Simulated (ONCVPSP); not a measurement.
**Pseudopotential generation for polonium: ONCV, PBE, fully relativistic.**

The input file (ONCVPSP 4.0.1):

```
# ATOM AND REFERENCE CONFIGURATION
# atsym  z   nc   nv     iexc    psfile
  Po 84.00   10    5        4      upf
#
#   n    l    f
    1    0    2.00
    2    0    2.00
    2    1    6.00
    3    0    2.00
    3    1    6.00
    3    2   10.00
    4    0    2.00
    4    1    6.00
    4    2   10.00
    4    3   14.00
    5    0    2.00
    5    1    6.00
    5    2   10.00
    6    0    2.00
    6    1    2.00
#
# PSEUDOPOTENTIAL AND OPTIMIZATION
# lmax
    2
#
#   l,   rc,      ep,       ncon, nbas, qcut
    0    1.15    0.00    5    9    9.10
    1    1.35    0.00    3    6    9.20
    2    1.80    0.00    4    8   10.20
#
# LOCAL POTENTIAL
# lloc, lpopt,  rc(5),   dvloc0
    4    3    0.95    0.00
#
# VANDERBILT-KLEINMAN-BYLANDER PROJECTORs
# l, nproj, debl
    0    2    1.60
    1    2    2.10
    2    2    1.60
#
# MODEL CORE CHARGE
# icmod, fcfact, rcfact
    3    2.00    1.45
#
# LOG DERIVATIVE ANALYSIS
# epsh1, epsh2, depsh
   -8.00    5.00    0.04
#
# OUTPUT GRID
# rlmax, drl
    6.00    0.01
#
# TEST CONFIGURATIONS
# ncnf
    4
# nvcnf
#   n    l    f
    5
    5    0    2.00
    5    1    6.00
    5    2   10.00
    6    0    2.00
    6    1    4.00
#
    5
    5    0    2.00
    5    1    6.00
    5    2   10.00
    6    0    2.00
    6    1    3.00
#
    5
    5    0    2.00
    5    1    6.00
    5    2   10.00
    6    0    2.00
    6    1    1.00
#
    5
    5    0    1.00
    5    1    6.00
    5    2   10.00
    6    0    2.00
    6    1    4.00
#
```

Command:

```bash
oncvpspr.x < Po.dat > Po.out
```

The program printed (shortened: citation, most of the input echo, consistency checks and plot data are left out):

```
ONCVPSP  (Optimized Norm-Conservinng Vanderbilt PSeudopotential)
relativistic version 4.0.1

#   n    l    f        energy (Ha)
    1    0    2.00    -3.4225738D+03
    2    0    2.00    -6.1767421D+02
    2    1    6.00    -5.0334669D+02    -5.9364152D+02
    3    0    2.00    -1.5039611D+02
    3    1    6.00    -1.1926142D+02    -1.3954908D+02
    3    2   10.00    -9.7314070D+01    -1.0159654D+02
    4    0    2.00    -3.5493003D+01
    4    1    6.00    -2.5725461D+01    -3.0758539D+01
    4    2   10.00    -1.7114475D+01    -1.8053293D+01
    4    3   14.00    -6.9177136D+00    -7.1373876D+00
    5    0    2.00    -6.9697916D+00
    5    1    6.00    -4.3072398D+00    -5.3047667D+00
    5    2   10.00    -1.8354675D+00    -1.9628277D+00
    6    0    2.00    -1.2451309D+00
    6    1    2.00    -7.4572743D-01    -8.6407481D-01

Reference configufation results
  iterations    23
  all-electron total energy (Ha)   -2.22467726D+04

Begin loop to  construct optimized pseudo wave functions
and semi-local pseudopoentials for all angular momenta

Calculating optimized projector #   1

 for l=   0

    Fraction of norm inside rc  0.900768
    Optimizing pswf for qcut=   9.09 a_B^-1,  ecut=  41.29 Ha
    Residual kinetic energy error=  1.78D-03 Ha

    Energy error per electron        Cutoff
         Ha          eV             Ha
         0.01000     0.27211       34.90
         0.00100     0.02721       57.27
         0.00010     0.00272      162.40
         0.00001     0.00027      185.33

Calculating optimized projector #   2

 for l=   0

    Fraction of norm inside rc  0.075600
    Optimizing pswf for qcut=   9.09 a_B^-1,  ecut=  41.29 Ha
    Residual kinetic energy error=  9.42D-04 Ha

    Energy error per electron        Cutoff
         Ha          eV             Ha
         0.01000     0.27211       32.73
         0.00100     0.02721       40.99
         0.00010     0.00272       95.95
         0.00001     0.00027      174.98

Calculating optimized projector #   1

 for l=   1

    Fraction of norm inside rc  0.897154
    Optimizing pswf for qcut=   9.19 a_B^-1,  ecut=  42.19 Ha
    Residual kinetic energy error=  1.54D-05 Ha

    Energy error per electron        Cutoff
         Ha          eV             Ha
         0.01000     0.27211       14.85
         0.00100     0.02721       30.52
         0.00010     0.00272       36.91
         0.00001     0.00027       63.76

Calculating optimized projector #   2

 for l=   1

    Fraction of norm inside rc  0.057230
    Optimizing pswf for qcut=   9.19 a_B^-1,  ecut=  42.19 Ha
    Residual kinetic energy error=  1.20D-05 Ha

    Energy error per electron        Cutoff
         Ha          eV             Ha
         0.01000     0.27211       12.84
         0.00100     0.02721       28.34
         0.00010     0.00272       36.45
         0.00001     0.00027       43.66

Calculating optimized projector #   1

 for l=   1

    Fraction of norm inside rc  0.944892
    Optimizing pswf for qcut=   9.19 a_B^-1,  ecut=  42.19 Ha
    Residual kinetic energy error=  7.52D-06 Ha

    Energy error per electron        Cutoff
         Ha          eV             Ha
         0.01000     0.27211       18.37
         0.00100     0.02721       22.14
         0.00010     0.00272       28.96
         0.00001     0.00027       40.34

Calculating optimized projector #   2

 for l=   1

    Fraction of norm inside rc  0.077795
    Optimizing pswf for qcut=   9.19 a_B^-1,  ecut=  42.19 Ha
    Residual kinetic energy error=  1.37D-05 Ha

    Energy error per electron        Cutoff
         Ha          eV             Ha
         0.01000     0.27211       16.02
         0.00100     0.02721       20.38
         0.00010     0.00272       34.86
         0.00001     0.00027       44.55

WARNING wellstate: negative energy specified for n= 6 l=  2
WARNING scattering state with energy  0.25000000
WARNING will be used for the first projector

   Wellstate for l =  2  n =  7 kap= -3
     eigenvalue =   0.2500
     asymptotic potential =   0.7500
     half-point radius =  5.5818

Calculating optimized projector #   1

 for l=   2

    Fraction of norm inside rc  0.909635
    Optimizing pswf for qcut=  10.19 a_B^-1,  ecut=  51.91 Ha
    Residual kinetic energy error=  8.78D-09 Ha

    Energy error per electron        Cutoff
         Ha          eV             Ha
         0.01000     0.27211       23.44
         0.00100     0.02721       29.74
         0.00010     0.00272       35.20
         0.00001     0.00027       39.95

Calculating optimized projector #   2

 for l=   2

    Fraction of norm inside rc  0.046415
    Optimizing pswf for qcut=  10.19 a_B^-1,  ecut=  51.91 Ha
    Residual kinetic energy error=  1.18D-09 Ha

    Energy error per electron        Cutoff
         Ha          eV             Ha
         0.01000     0.27211       17.60
         0.00100     0.02721       24.54
         0.00010     0.00272       30.60
         0.00001     0.00027       35.92

   Wellstate for l =  2  n =  7 kap=  2
     eigenvalue =  -0.3628

Calculating optimized projector #   1

 for l=   2

    Fraction of norm inside rc  0.924849
    Optimizing pswf for qcut=  10.19 a_B^-1,  ecut=  51.91 Ha
    Residual kinetic energy error=  8.72D-09 Ha

    Energy error per electron        Cutoff
         Ha          eV             Ha
         0.01000     0.27211       24.50
         0.00100     0.02721       30.75
         0.00010     0.00272       36.30
         0.00001     0.00027       40.69

Calculating optimized projector #   2

 for l=   2

    Fraction of norm inside rc  0.048367
    Optimizing pswf for qcut=  10.19 a_B^-1,  ecut=  51.91 Ha
    Residual kinetic energy error=  1.20D-09 Ha

    Energy error per electron        Cutoff
         Ha          eV             Ha
         0.01000     0.27211       18.41
         0.00100     0.02721       25.51
         0.00010     0.00272       31.82
         0.00001     0.00027       37.15

Construct Vanderbilt / Kleinmman-Bylander projectors

B matrix Hermiticity error, ll=  0  kap= -1
   1   2    1.8499D-03

  Orthonormal projector coefficients  2.3285E+01  3.0267E+00

B matrix Hermiticity error, ll=  1  kap= -2
   1   2    7.4549D-04

  Orthonormal projector coefficients  1.3211E+01  2.5271E+00

B matrix Hermiticity error, ll=  1  kap=  1
   1   2    1.0976D-03

  Orthonormal projector coefficients  1.1089E+01  2.3431E+00

B matrix Hermiticity error, ll=  2  kap= -3
   1   2   -2.3084D-04

  Orthonormal projector coefficients  7.4048E+00  1.0760E+00

B matrix Hermiticity error, ll=  2  kap=  2
   1   2   -2.4973D-04

  Orthonormal projector coefficients  7.2651E+00  1.1279E+00

 Orthonormal scalar projector coefficients, l =  1
  1.2465E+01  2.4933E+00  1.0721E-02  1.6383E-04

 Orthonormal spin-orbit projector coefficients, l =  1
  1.8464E+00 -4.7485E-01  1.6736E-01 -1.4882E-03

 Orthonormal scalar projector coefficients, l =  2
  7.3427E+00  1.0992E+00  3.6462E-03  6.8396E-05

 Orthonormal spin-orbit projector coefficients, l =  2
  1.7522E-01 -1.6961E-01  3.0530E-02 -9.8595E-04

Model core correction analysis
  based on d2Exc/dn_idn_j

d2excae - all-electron derivatives

   -2.625092D-02   -2.217605D-02   -1.383136D-02   -2.530603D-03
   -1.701050D-03
   -2.217609D-02   -2.088612D-02   -1.553183D-02   -3.132477D-03
   -1.757953D-03
   -1.383140D-02   -1.553185D-02   -1.578319D-02   -7.279780D-03
   -3.936750D-03
   -2.530595D-03   -3.132424D-03   -7.279602D-03   -2.012521D-02
   -1.775675D-02
   -1.701055D-03   -1.757924D-03   -3.936548D-03   -1.775621D-02
   -2.141865D-02

d2excps - pseudofunction derivatives with no core correction

   -4.442266D-02   -3.698936D-02   -2.267604D-02   -4.549158D-03
   -2.968366D-03
   -3.698978D-02   -3.312744D-02   -2.306369D-02   -5.351443D-03
   -2.931565D-03
   -2.267650D-02   -2.306379D-02   -2.257904D-02   -1.007350D-02
   -5.294714D-03
   -4.549219D-03   -5.351318D-03   -1.007302D-02   -2.649514D-02
   -2.324992D-02
   -2.968437D-03   -2.931487D-03   -5.294069D-03   -2.324894D-02
   -2.776597D-02

rms 2nd derivative error    7.535295E-03

rmatch, rhocmatch    0.6766   37.3793

Teter function model core charge with specified parameters

d2excps - pseudofunction derivatives with core correction

   -3.505942D-02   -2.964152D-02   -1.950765D-02   -3.427305D-03
   -2.193402D-03
   -2.964171D-02   -2.707219D-02   -2.066515D-02   -4.438203D-03
   -2.270590D-03
   -1.950779D-02   -2.066514D-02   -2.143647D-02   -9.752622D-03
   -5.066858D-03
   -3.427268D-03   -4.438020D-03   -9.752146D-03   -2.631966D-02
   -2.313488D-02
   -2.193405D-03   -2.270469D-03   -5.066212D-03   -2.313391D-02
   -2.768426D-02

rms 2nd derivative error    4.616108E-03

Pseudoatom total energy -239.202022

Diagnostic tests using Vanderbilt-Kleinman-Bylander pseudopotentials
  relativistic with J = L +/- 1/2 projectors

   l  kap   rcore       rmatch      e in        delta e    norm test   slope test

   0  -1   1.1523422   1.1873299  -6.9697916   0.0000021   1.0003712   1.0003759
   0  -1   1.1523422   1.1873299  -1.2451309   0.0000469   1.0001465   1.0001211

   1  -2   1.3543377   1.3954583  -4.3072398   0.0000160   1.0002898   1.0003145
   1   1   1.3543377   1.3954583  -5.3047667   0.0000211   1.0003508   1.0003419
   1  -2   1.3543377   1.3954583  -0.7457274   0.0000167   1.0001007   1.0000792
   1   1   1.3543377   1.3954583  -0.8640748   0.0000495   1.0001259   1.0000908

   2  -3   1.8048040   1.8596017  -1.8354675   0.0000001   1.0001727   1.0001957
   2   2   1.8048040   1.8596017  -1.9628277   0.0000056   1.0001890   1.0001932
   2  -3   1.8048040   1.8596017   0.2500000   0.0000364   1.0003176   1.0003176
   2   2   1.8048040   1.8596017   0.2393909   0.0000456   1.0003025   1.0003025

Diagnostic tests using Vanderbilt-Kleinman-Bylander pseudopotentials
  relativistic with scalar and spin-orbit non-local projectors

   l  kap   rcore       rmatch      e in        delta e    norm test   slope test

   0  -1   1.1523422   1.1873299  -6.9697916   0.0000021   1.0003712   1.0003759
   0  -1   1.1523422   1.1873299  -1.2451309   0.0000469   1.0001465   1.0001211

   1  -2   1.3543377   1.3954583  -4.3072398  -0.0013336   1.0003331   1.0000481
   1   1   1.3543377   1.3954583  -5.3047667  -0.0012938   1.0002432   1.0000220
   1  -2   1.3543377   1.3954583  -0.7457274   0.0000056   1.0000359   1.0000733
   1   1   1.3543377   1.3954583  -0.8640748   0.0000289   1.0000788   1.0001192

   2  -3   1.8048040   1.8596017  -1.8354675  -0.0008008   1.0004149   1.0000306
   2   2   1.8048040   1.8596017  -1.9628277  -0.0007944   1.0004146   1.0000556
   2  -3   1.8048040   1.8596017   0.2500000  -0.0003043   1.0001401   1.0001401
   2   2   1.8048040   1.8596017   0.2393909  -0.0001898   1.0001583   1.0001583

Ghost test for J = L + 1/2

 Testing for bound ghosts
   n   l    E NL Schr. Eq   E Basis Diag.   E Cutoff

   1   0       -6.969790       -6.969788    263.89
   2   0       -1.245084       -1.174375    263.89

   2   1       -4.307224       -4.307246     85.54
   3   1       -0.745711       -0.660874     85.54

   3   2       -1.835467       -1.835462    106.35

 Testing for highly-localized positive-energy ghosts
       l    <radius>/rc     E Basis Diag.   E Cutoff

       0        0.419974       10.519175    263.89  WARNING - GHOST(+)

Ghost test for J = L - 1/2

 Testing for bound ghosts
   n   l    E NL Schr. Eq   E Basis Diag.   E Cutoff

   1   0       -6.969790       -6.969788    263.89
   2   0       -1.245084       -1.174375    263.89

   2   1       -5.304746       -5.304756     85.54
   3   1       -0.864025       -0.813307     85.54

   3   2       -1.962822       -1.962818    106.35

 Testing for highly-localized positive-energy ghosts
       l    <radius>/rc     E Basis Diag.   E Cutoff

       0        0.419974       10.519175    263.89  WARNING - GHOST(+)

Test configuration 0

   n   l kap    f        eae           eps        diff
   1   0  -1  2.0000-3422.57377771
   2   0  -1  2.0000 -617.67420522
   2   1  -2  4.0000 -503.34669345
   2   1   1  2.0000 -593.64152148
   3   0  -1  2.0000 -150.39611261
   3   1  -2  4.0000 -119.26141582
   3   1   1  2.0000 -139.54908121
   3   2  -3  6.0000  -97.31406993
   3   2   2  4.0000 -101.59653704
   4   0  -1  2.0000  -35.49300344
   4   1  -2  4.0000  -25.72546121
   4   1   1  2.0000  -30.75853860
   4   2  -3  6.0000  -17.11447540
   4   2   2  4.0000  -18.05329276
   4   3  -4  8.0000   -6.91771359
   4   3   3  6.0000   -7.13738759
   5   0  -1  2.0000   -6.96979161   -6.96978951    2.10E-06
   5   1  -2  4.0000   -4.30723980   -4.30722376    1.60E-05
   5   1   1  2.0000   -5.30476670   -5.30474556    2.11E-05
   5   2  -3  6.0000   -1.83546750   -1.83546737    1.30E-07
   5   2   2  4.0000   -1.96282766   -1.96282203    5.63E-06
   6   0  -1  2.0000   -1.24513091   -1.24508402    4.69E-05
   6   1  -2  1.3333   -0.74572743   -0.74571076    1.67E-05
   6   1   1  0.6667   -0.86407481   -0.86402528    4.95E-05

    Total energies and differences
      AE_ref= -2.22467726E+04  AE_tst= -2.22467726E+04  dif=  0.00E+00
      PS_ref= -2.39202022E+02  PS_tst= -2.39202022E+02  dif=  4.04E-12
      PSP excitation error= -4.04E-12

Test configuration 1

   n   l kap    f        eae           eps        diff
   1   0  -1  2.0000-3421.88805517
   2   0  -1  2.0000 -616.99177081
   2   1  -2  4.0000 -502.66413685
   2   1   1  2.0000 -592.95853092
   3   0  -1  2.0000 -149.71486516
   3   1  -2  4.0000 -118.58018550
   3   1   1  2.0000 -138.86773212
   3   2  -3  6.0000  -96.63288819
   3   2   2  4.0000 -100.91532031
   4   0  -1  2.0000  -34.81254350
   4   1  -2  4.0000  -25.04514629
   4   1   1  2.0000  -30.07807662
   4   2  -3  6.0000  -16.43429201
   4   2   2  4.0000  -17.37305369
   4   3  -4  8.0000   -6.23769622
   4   3   3  6.0000   -6.45733971
   5   0  -1  2.0000   -6.29211121   -6.29166696    4.44E-04
   5   1  -2  4.0000   -3.63030901   -3.62997899    3.30E-04
   5   1   1  2.0000   -4.62731976   -4.62666188    6.58E-04
   5   2  -3  6.0000   -1.16311664   -1.16322073   -1.04E-04
   5   2   2  4.0000   -1.28949216   -1.28956527   -7.31E-05
   6   0  -1  2.0000   -0.61753079   -0.61749267    3.81E-05
   6   1  -2  2.6667   -0.18324327   -0.18323527    8.01E-06
   6   1   1  1.3333   -0.27215462   -0.27210384    5.08E-05

    Total energies and differences
      AE_ref= -2.22467726E+04  AE_tst= -2.22477495E+04  dif= -9.77E-01
      PS_ref= -2.39202022E+02  PS_tst= -2.40178903E+02  dif= -9.77E-01
      PSP excitation error= -6.21E-05

Test configuration 2

   n   l kap    f        eae           eps        diff
   1   0  -1  2.0000-3422.20714326
   2   0  -1  2.0000 -617.30968543
   2   1  -2  4.0000 -502.98209498
   2   1   1  2.0000 -593.27664321
   3   0  -1  2.0000 -150.03237858
   3   1  -2  4.0000 -118.89769385
   3   1   1  2.0000 -139.18528006
   3   2  -3  6.0000  -96.95037492
   3   2   2  4.0000 -101.23281853
   4   0  -1  2.0000  -35.12980565
   4   1  -2  4.0000  -25.36236293
   4   1   1  2.0000  -30.39533965
   4   2  -3  6.0000  -16.75146441
   4   2   2  4.0000  -17.69024391
   4   3  -4  8.0000   -6.55481387
   4   3   3  6.0000   -6.77446706
   5   0  -1  2.0000   -6.60849240   -6.60819733    2.95E-04
   5   1  -2  4.0000   -3.94649531   -3.94626542    2.30E-04
   5   1   1  2.0000   -4.94364296   -4.94320076    4.42E-04
   5   2  -3  6.0000   -1.47774425   -1.47780025   -5.60E-05
   5   2   2  4.0000   -1.60447289   -1.60450727   -3.44E-05
   6   0  -1  2.0000   -0.91426336   -0.91421285    5.05E-05
   6   1  -2  2.0000   -0.44884877   -0.44882877    2.00E-05
   6   1   1  1.0000   -0.55207723   -0.55201572    6.15E-05

    Total energies and differences
      AE_ref= -2.22467726E+04  AE_tst= -2.22474046E+04  dif= -6.32E-01
      PS_ref= -2.39202022E+02  PS_tst= -2.39833977E+02  dif= -6.32E-01
      PSP excitation error= -3.33E-05

Test configuration 3

   n   l kap    f        eae           eps        diff
   1   0  -1  2.0000-3422.97920180
   2   0  -1  2.0000 -618.07644882
   2   1  -2  4.0000 -503.74905301
   2   1   1  2.0000 -594.04430184
   3   0  -1  2.0000 -150.79712572
   3   1  -2  4.0000 -119.66240775
   3   1   1  2.0000 -139.95019868
   3   2  -3  6.0000  -97.71503193
   3   2   2  4.0000 -101.99753663
   4   0  -1  2.0000  -35.89314298
   4   1  -2  4.0000  -26.12543687
   4   1   1  2.0000  -31.15867926
   4   2  -3  6.0000  -17.51431402
   4   2   2  4.0000  -18.45319277
   4   3  -4  8.0000   -7.31737578
   4   3   3  6.0000   -7.53708361
   5   0  -1  2.0000   -7.36683675   -7.36730009   -4.63E-04
   5   1  -2  4.0000   -4.70324920   -4.70358613   -3.37E-04
   5   1   1  2.0000   -5.70147845   -5.70212075   -6.42E-04
   5   2  -3  6.0000   -2.22675393   -2.22670131    5.26E-05
   5   2   2  4.0000   -2.35504725   -2.35501283    3.44E-05
   6   0  -1  2.0000   -1.60117186   -1.60115858    1.33E-05
   6   1  -2  0.6667   -1.06615554   -1.06617261   -1.71E-05
   6   1   1  0.3333   -1.20022310   -1.20022631   -3.20E-06

    Total energies and differences
      AE_ref= -2.22467726E+04  AE_tst= -2.22458263E+04  dif=  9.46E-01
      PS_ref= -2.39202022E+02  PS_tst= -2.38255789E+02  dif=  9.46E-01
      PSP excitation error=  1.13E-05

Test configuration 4

   n   l kap    f        eae           eps        diff
   1   0  -1  2.0000-3422.67571454
   2   0  -1  2.0000 -617.74152886
   2   1  -2  4.0000 -503.41373850
   2   1   1  2.0000 -593.71217343
   3   0  -1  2.0000 -150.45202386
   3   1  -2  4.0000 -119.31687753
   3   1   1  2.0000 -139.60579743
   3   2  -3  6.0000  -97.36961765
   3   2   2  4.0000 -101.65242954
   4   0  -1  2.0000  -35.54022740
   4   1  -2  4.0000  -25.77009539
   4   1   1  2.0000  -30.80555689
   4   2  -3  6.0000  -17.15661286
   4   2   2  4.0000  -18.09646442
   4   3  -4  8.0000   -6.95511911
   4   3   3  6.0000   -7.17550511
   5   0  -1  1.0000   -6.92788489   -6.92942045   -1.54E-03
   5   1  -2  4.0000   -4.22640843   -4.23055952   -4.15E-03
   5   1   1  2.0000   -5.24881085   -5.25509961   -6.29E-03
   5   2  -3  6.0000   -1.69891597   -1.69853031    3.86E-04
   5   2   2  4.0000   -1.83466568   -1.83411841    5.47E-04
   6   0  -1  2.0000   -1.00213643   -1.00202387    1.13E-04
   6   1  -2  2.6667   -0.49576288   -0.49593409   -1.71E-04
   6   1   1  1.3333   -0.61401309   -0.61425013   -2.37E-04

    Total energies and differences
      AE_ref= -2.22467726E+04  AE_tst= -2.22411454E+04  dif=  5.63E+00
      PS_ref= -2.39202022E+02  PS_tst= -2.33574267E+02  dif=  5.63E+00
      PSP excitation error= -5.99E-04
```

The run took about 5.4 s on one core of a shared server CPU.
